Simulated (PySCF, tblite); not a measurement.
Isomers of C8H16N2, one GFN2-xTB conformer each. Single-point energies are computed at PBE0/pcSseg-1 (PySCF, gas phase, no added dispersion term), electronic only.

Task: Rank them by PBE0/pcSseg-1 energy, lowest first (kcal/mol).
A. `[CH3:1][C:2]([CH3:3])=[N:4]/[N:5]=[C:6](/[CH3:7])[CH:8]([CH3:9])[CH3:10]` with C2–N4–N5–C6 -99°, N5–C6–C8–C9 -104°
B. `[CH3:1][CH2:2][NH:3][N:4]=[C:5]1[CH2:6][CH2:7][CH2:8][CH2:9][CH2:10]1` with C1–C2–N3–N4 -79°, C2–N3–N4–C5 158°, N4–C5–C6–C7 -126°, C5–C6–C7–C8 -55°, C6–C7–C8–C9 59°, C7–C8–C9–C10 -59°

Result: B (0.0), A (9.8).

As drawn, the lower has an N–H bond, which the higher lacks. GFN2-xTB itself gives, in the same order: 0.0, 8.3. Both levels put the same isomer lowest.

Task: Which frontier levels, dipoles and rotational constants go with these structures?

Result: 
```
              SMILES  HOMO (eV, PBE0/pcSseg-1)  LUMO (eV)  dipole (D)       A, B, C (MHz)
       CCNN=C1CCCCC1                     -5.81       0.60        1.84  2642, 668.2, 640.8
CC(C)=N/N=C(/C)C(C)C                     -6.35       0.29        2.25  2047, 731.2, 705.8
```

Task: What happens when harmonic zero-point energies from GFN2-xTB frequencies are added?

Result: 
```csv
SMILES,ZPE (kcal/mol),electronic (kcal/mol),with ZPE (kcal/mol)
CCNN=C1CCCCC1,145.7,0.0,0.0
CC(C)=N/N=C(/C)C(C)C,142.0,9.8,6.1
```

The zero-point energies span 3.7 kcal/mol. The order is unchanged.

Of two of the runs behind this (PBE0/pcSseg-1 NMR shielding; inputs of 26 atoms), the shorter took 2.8 min of wall time and the longer 3.2 min, on one thread (processor not recorded).
